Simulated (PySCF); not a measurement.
PySCF input file for Al2(mu-F)2(OH)4 (Al2F2H4O4), SMILES [F][Al]([OH])[OH].[OH][Al]([F])[OH] (of the two monomers; the molecule is their bridged dimer), neutral, multiplicity 1, M06-2X/def2-TZVP. Geometry: PBE0-D3(BJ)/def2-SVP. The isomer is the one that the SMILES or the coordinates give; other isomers of the formula were not compared. The values are those of a single conformer.

```python
import numpy as np
from pyscf import gto, scf, dft, lo
from pyscf.data import radii

mol = gto.M(
    atom='''
    Al   -0.00364512   -1.40089790   -0.00000000
    Al    0.00364512    1.40089790    0.00000000
    F     0.00000000   -0.00000000   -1.17101520
    O     1.53300790   -2.10458206    0.00000000
    H     1.70434956   -3.04601186   -0.00000000
    O    -1.43870042   -2.28789027    0.00000000
    H    -2.33989286   -1.96722809   -0.00000000
    F    -0.00000000    0.00000000    1.17101520
    O     1.43870042    2.28789027   -0.00000000
    H     2.33989286    1.96722809    0.00000000
    O    -1.53300790    2.10458206   -0.00000000
    H    -1.70434956    3.04601186    0.00000000
    ''',
    basis='def2-TZVP',
    charge=0,
    spin=0,
    symmetry=True,
    max_memory=1600,
    verbose=4,
)
mf = dft.RKS(mol, xc='m06-2x').density_fit(auxbasis='def2-universal-jkfit')
mf.grids.level = 4
mf.conv_tol = 1e-10
mf.max_cycle = 100
mf.kernel()
mf.analyze()

# [left out here: the lines that compute and print the populations, bond orders and multipoles]
```

Program output:

```
[...]
pop of  0 Al 1s           1.99996
pop of  0 Al 2s           1.99918
pop of  0 Al 3s           0.48088
pop of  0 Al 4s           0.00422
pop of  0 Al 5s           0.00019
pop of  0 Al 2px          1.99990
pop of  0 Al 2py          1.99987
pop of  0 Al 2pz          1.99986
pop of  0 Al 3px          0.38633
pop of  0 Al 3py          0.33777
pop of  0 Al 3pz          0.33675
pop of  0 Al 4px          0.00803
pop of  0 Al 4py          0.00574
pop of  0 Al 4pz          0.00509
pop of  0 Al 5px          0.00045
pop of  0 Al 5py          0.00027
pop of  0 Al 5pz          0.00034
pop of  0 Al 6px          0.00080
pop of  0 Al 6py          0.00050
pop of  0 Al 6pz          0.00030
pop of  0 Al 3dxy         0.00898
pop of  0 Al 3dyz         0.01014
pop of  0 Al 3dz^2        0.00388
pop of  0 Al 3dxz         0.01616
pop of  0 Al 3dx2-y2      0.01101
pop of  0 Al 4dxy         0.00285
pop of  0 Al 4dyz         0.00297
pop of  0 Al 4dz^2        0.00104
pop of  0 Al 4dxz         0.00077
pop of  0 Al 4dx2-y2      0.00235
pop of  0 Al 4f-3         0.00143
pop of  0 Al 4f-2         0.00176
pop of  0 Al 4f-1         0.00082
pop of  0 Al 4f+0         0.00138
pop of  0 Al 4f+1         0.00058
pop of  0 Al 4f+2         0.00041
pop of  0 Al 4f+3         0.00265
pop of  1 Al 1s           1.99996
pop of  1 Al 2s           1.99918
pop of  1 Al 3s           0.48088
pop of  1 Al 4s           0.00422
pop of  1 Al 5s           0.00019
pop of  1 Al 2px          1.99990
pop of  1 Al 2py          1.99987
pop of  1 Al 2pz          1.99986
pop of  1 Al 3px          0.38633
pop of  1 Al 3py          0.33777
pop of  1 Al 3pz          0.33675
pop of  1 Al 4px          0.00803
pop of  1 Al 4py          0.00574
pop of  1 Al 4pz          0.00509
pop of  1 Al 5px          0.00045
pop of  1 Al 5py          0.00027
pop of  1 Al 5pz          0.00034
pop of  1 Al 6px          0.00080
pop of  1 Al 6py          0.00050
pop of  1 Al 6pz          0.00030
pop of  1 Al 3dxy         0.00898
pop of  1 Al 3dyz         0.01014
pop of  1 Al 3dz^2        0.00388
pop of  1 Al 3dxz         0.01616
pop of  1 Al 3dx2-y2      0.01101
pop of  1 Al 4dxy         0.00285
pop of  1 Al 4dyz         0.00297
pop of  1 Al 4dz^2        0.00104
pop of  1 Al 4dxz         0.00077
pop of  1 Al 4dx2-y2      0.00235
pop of  1 Al 4f-3         0.00143
pop of  1 Al 4f-2         0.00176
pop of  1 Al 4f-1         0.00082
pop of  1 Al 4f+0         0.00138
pop of  1 Al 4f+1         0.00058
pop of  1 Al 4f+2         0.00041
pop of  1 Al 4f+3         0.00265
pop of  2 F 1s            1.99999
pop of  2 F 2s            1.80323
pop of  2 F 3s            0.00229
pop of  2 F 4s            0.00007
pop of  2 F 5s            0.00005
pop of  2 F 2px           1.93882
pop of  2 F 2py           1.81880
pop of  2 F 2pz           1.91032
pop of  2 F 3px           0.00176
pop of  2 F 3py           0.00148
pop of  2 F 3pz           0.00128
pop of  2 F 4px           0.00044
pop of  2 F 4py           0.00125
pop of  2 F 4pz           0.00100
pop of  2 F 3dxy          0.00010
pop of  2 F 3dyz          0.00214
pop of  2 F 3dz^2         0.00143
pop of  2 F 3dxz          0.00107
pop of  2 F 3dx2-y2       0.00028
pop of  2 F 4dxy          0.00005
pop of  2 F 4dyz          0.00041
pop of  2 F 4dz^2         0.00025
pop of  2 F 4dxz          0.00016
pop of  2 F 4dx2-y2       0.00007
pop of  2 F 4f-3          0.00004
pop of  2 F 4f-2          0.00000
pop of  2 F 4f-1          0.00000
pop of  2 F 4f+0          0.00001
pop of  2 F 4f+1          0.00001
pop of  2 F 4f+2          0.00004
pop of  2 F 4f+3          0.00002
pop of  3 O 1s            1.99998
pop of  3 O 2s            1.61211
pop of  3 O 3s            0.00183
pop of  3 O 4s            0.00065
pop of  3 O 5s            0.00006
pop of  3 O 2px           1.78751
pop of  3 O 2py           1.49326
pop of  3 O 2pz           1.87580
pop of  3 O 3px           0.00501
pop of  3 O 3py           0.00255
pop of  3 O 3pz           0.00631
pop of  3 O 4px           0.00131
pop of  3 O 4py           0.00057
pop of  3 O 4pz           0.00049
pop of  3 O 3dxy          0.00155
pop of  3 O 3dyz          0.00038
pop of  3 O 3dz^2         0.00200
pop of  3 O 3dxz          0.00143
pop of  3 O 3dx2-y2       0.00370
pop of  3 O 4dxy          0.00024
pop of  3 O 4dyz          0.00002
pop of  3 O 4dz^2         0.00022
pop of  3 O 4dxz          0.00022
pop of  3 O 4dx2-y2       0.00021
pop of  3 O 4f-3          0.00037
pop of  3 O 4f-2          0.00007
pop of  3 O 4f-1          0.00028
pop of  3 O 4f+0          0.00014
pop of  3 O 4f+1          0.00011
pop of  3 O 4f+2          0.00001
pop of  3 O 4f+3          0.00019
pop of  4 H 1s            0.62550
pop of  4 H 2s            0.00592
pop of  4 H 3s            0.00569
pop of  4 H 2px           0.00140
pop of  4 H 2py           0.00077
pop of  4 H 2pz           0.00164
pop of  5 O 1s            1.99998
pop of  5 O 2s            1.60963
pop of  5 O 3s            0.00218
pop of  5 O 4s            0.00059
pop of  5 O 5s            0.00007
pop of  5 O 2px           1.46109
pop of  5 O 2py           1.82418
pop of  5 O 2pz           1.87329
pop of  5 O 3px           0.00277
pop of  5 O 3py           0.00456
pop of  5 O 3pz           0.00640
pop of  5 O 4px           0.00113
pop of  5 O 4py           0.00088
pop of  5 O 4pz           0.00048
pop of  5 O 3dxy          0.00344
pop of  5 O 3dyz          0.00158
pop of  5 O 3dz^2         0.00189
pop of  5 O 3dxz          0.00003
pop of  5 O 3dx2-y2       0.00170
pop of  5 O 4dxy          0.00029
pop of  5 O 4dyz          0.00017
pop of  5 O 4dz^2         0.00019
pop of  5 O 4dxz          0.00004
pop of  5 O 4dx2-y2       0.00016
pop of  5 O 4f-3          0.00039
pop of  5 O 4f-2          0.00000
pop of  5 O 4f-1          0.00008
pop of  5 O 4f+0          0.00014
pop of  5 O 4f+1          0.00031
pop of  5 O 4f+2          0.00008
pop of  5 O 4f+3          0.00021
pop of  6 H 1s            0.62446
pop of  6 H 2s            0.00601
pop of  6 H 3s            0.00578
pop of  6 H 2px           0.00065
pop of  6 H 2py           0.00153
pop of  6 H 2pz           0.00155
pop of  7 F 1s            1.99999
pop of  7 F 2s            1.80323
pop of  7 F 3s            0.00229
pop of  7 F 4s            0.00007
pop of  7 F 5s            0.00005
pop of  7 F 2px           1.93882
pop of  7 F 2py           1.81880
pop of  7 F 2pz           1.91032
pop of  7 F 3px           0.00176
pop of  7 F 3py           0.00148
pop of  7 F 3pz           0.00128
pop of  7 F 4px           0.00044
pop of  7 F 4py           0.00125
pop of  7 F 4pz           0.00100
pop of  7 F 3dxy          0.00010
pop of  7 F 3dyz          0.00214
pop of  7 F 3dz^2         0.00143
pop of  7 F 3dxz          0.00107
pop of  7 F 3dx2-y2       0.00028
pop of  7 F 4dxy          0.00005
pop of  7 F 4dyz          0.00041
pop of  7 F 4dz^2         0.00025
pop of  7 F 4dxz          0.00016
pop of  7 F 4dx2-y2       0.00007
pop of  7 F 4f-3          0.00004
pop of  7 F 4f-2          0.00000
pop of  7 F 4f-1          0.00000
pop of  7 F 4f+0          0.00001
pop of  7 F 4f+1          0.00001
pop of  7 F 4f+2          0.00004
pop of  7 F 4f+3          0.00002
pop of  8 O 1s            1.99998
pop of  8 O 2s            1.60963
pop of  8 O 3s            0.00218
pop of  8 O 4s            0.00059
pop of  8 O 5s            0.00007
pop of  8 O 2px           1.46109
pop of  8 O 2py           1.82418
pop of  8 O 2pz           1.87329
pop of  8 O 3px           0.00277
pop of  8 O 3py           0.00456
pop of  8 O 3pz           0.00640
pop of  8 O 4px           0.00113
pop of  8 O 4py           0.00088
pop of  8 O 4pz           0.00048
pop of  8 O 3dxy          0.00344
pop of  8 O 3dyz          0.00158
pop of  8 O 3dz^2         0.00189
pop of  8 O 3dxz          0.00003
pop of  8 O 3dx2-y2       0.00170
pop of  8 O 4dxy          0.00029
pop of  8 O 4dyz          0.00017
pop of  8 O 4dz^2         0.00019
pop of  8 O 4dxz          0.00004
pop of  8 O 4dx2-y2       0.00016
pop of  8 O 4f-3          0.00039
pop of  8 O 4f-2          0.00000
pop of  8 O 4f-1          0.00008
pop of  8 O 4f+0          0.00014
pop of  8 O 4f+1          0.00031
pop of  8 O 4f+2          0.00008
pop of  8 O 4f+3          0.00021
pop of  9 H 1s            0.62446
pop of  9 H 2s            0.00601
pop of  9 H 3s            0.00578
pop of  9 H 2px           0.00065
pop of  9 H 2py           0.00153
pop of  9 H 2pz           0.00155
pop of  10 O 1s           1.99998
pop of  10 O 2s           1.61211
pop of  10 O 3s           0.00183
pop of  10 O 4s           0.00065
pop of  10 O 5s           0.00006
pop of  10 O 2px          1.78751
pop of  10 O 2py          1.49326
pop of  10 O 2pz          1.87580
pop of  10 O 3px          0.00501
pop of  10 O 3py          0.00255
pop of  10 O 3pz          0.00631
pop of  10 O 4px          0.00131
pop of  10 O 4py          0.00057
pop of  10 O 4pz          0.00049
pop of  10 O 3dxy         0.00155
pop of  10 O 3dyz         0.00038
pop of  10 O 3dz^2        0.00200
pop of  10 O 3dxz         0.00143
pop of  10 O 3dx2-y2      0.00370
pop of  10 O 4dxy         0.00024
pop of  10 O 4dyz         0.00002
pop of  10 O 4dz^2        0.00022
pop of  10 O 4dxz         0.00022
pop of  10 O 4dx2-y2      0.00021
pop of  10 O 4f-3         0.00037
pop of  10 O 4f-2         0.00007
pop of  10 O 4f-1         0.00028
pop of  10 O 4f+0         0.00014
pop of  10 O 4f+1         0.00011
pop of  10 O 4f+2         0.00001
pop of  10 O 4f+3         0.00019
pop of  11 H 1s           0.62550
pop of  11 H 2s           0.00592
pop of  11 H 3s           0.00569
pop of  11 H 2px          0.00140
pop of  11 H 2py          0.00077
pop of  11 H 2pz          0.00164
 [note: PySCF takes these on meta-Lowdin orbitals]
 ** Mulliken atomic charges  **
charge of    0Al =      1.36436
charge of    1Al =      1.36436
charge of    2F =     -0.48688
charge of    3O =     -0.79859
charge of    4H =      0.35908
charge of    5O =     -0.79798
charge of    6H =      0.36002
charge of    7F =     -0.48688
charge of    8O =     -0.79798
charge of    9H =      0.36002
charge of   10O =     -0.79859
charge of   11H =      0.35908
Dipole moment(X, Y, Z, Debye): -0.00000, -0.00000,  0.00000
Mulliken charges [ 0.7676  0.7676 -0.2906 -0.5756  0.3346 -0.572   0.3361 -0.2906 -0.572
  0.3361 -0.5756  0.3346] spin [0. 0. 0. 0. 0. 0. 0. 0. 0. 0. 0. 0.]
lowdin charges [-0.3545 -0.3545  0.2012 -0.1111  0.1878 -0.1106  0.1872  0.2012 -0.1106
  0.1872 -0.1111  0.1878] spin [0. 0. 0. 0. 0. 0. 0. 0. 0. 0. 0. 0.]
meta_lowdin charges [ 1.3644  1.3644 -0.4869 -0.7986  0.3591 -0.798   0.36   -0.4869 -0.798
  0.36   -0.7986  0.3591] spin [0. 0. 0. 0. 0. 0. 0. 0. 0. 0. 0. 0.]
IAO charges [ 1.4661  1.4661 -0.52   -0.8511  0.376  -0.8484  0.3774 -0.52   -0.8484
  0.3774 -0.8511  0.376 ] spin [0. 0. 0. 0. 0. 0. 0. 0. 0. 0. 0. 0.]
bond order Al1-Al2: Mayer 0.018, Wiberg (Lowdin) 0.205
bond order Al1-F3: Mayer 0.578, Wiberg (Lowdin) 1.001
bond order Al2-F3: Mayer 0.578, Wiberg (Lowdin) 1.001
bond order Al1-O4: Mayer 1.210, Wiberg (Lowdin) 1.686
bond order Al1-H5: Mayer 0.028, Wiberg (Lowdin) 0.114
bond order O4-H5: Mayer 0.875, Wiberg (Lowdin) 1.019
bond order Al1-O6: Mayer 1.244, Wiberg (Lowdin) 1.698
bond order Al1-H7: Mayer 0.029, Wiberg (Lowdin) 0.110
bond order O6-H7: Mayer 0.874, Wiberg (Lowdin) 1.021
bond order Al1-F8: Mayer 0.578, Wiberg (Lowdin) 1.001
bond order Al2-F8: Mayer 0.578, Wiberg (Lowdin) 1.001
bond order Al2-O9: Mayer 1.244, Wiberg (Lowdin) 1.698
bond order Al2-H10: Mayer 0.029, Wiberg (Lowdin) 0.110
bond order O9-H10: Mayer 0.874, Wiberg (Lowdin) 1.021
bond order Al2-O11: Mayer 1.210, Wiberg (Lowdin) 1.686
bond order Al2-H12: Mayer 0.028, Wiberg (Lowdin) 0.114
bond order O11-H12: Mayer 0.875, Wiberg (Lowdin) 1.019
dipole / D [ 0. -0.  0.] traceless quadrupole (Buckingham) / D A [[ 2.0246 -5.0165  0.    ]
 [-5.0165  2.0951 -0.    ]
 [ 0.     -0.     -4.1197]]
ESP charges [ 1.206   1.206  -0.358  -0.8903  0.4675 -0.873   0.4478 -0.358  -0.873
  0.4478 -0.8903  0.4675]
```

Self-consistency was reached.
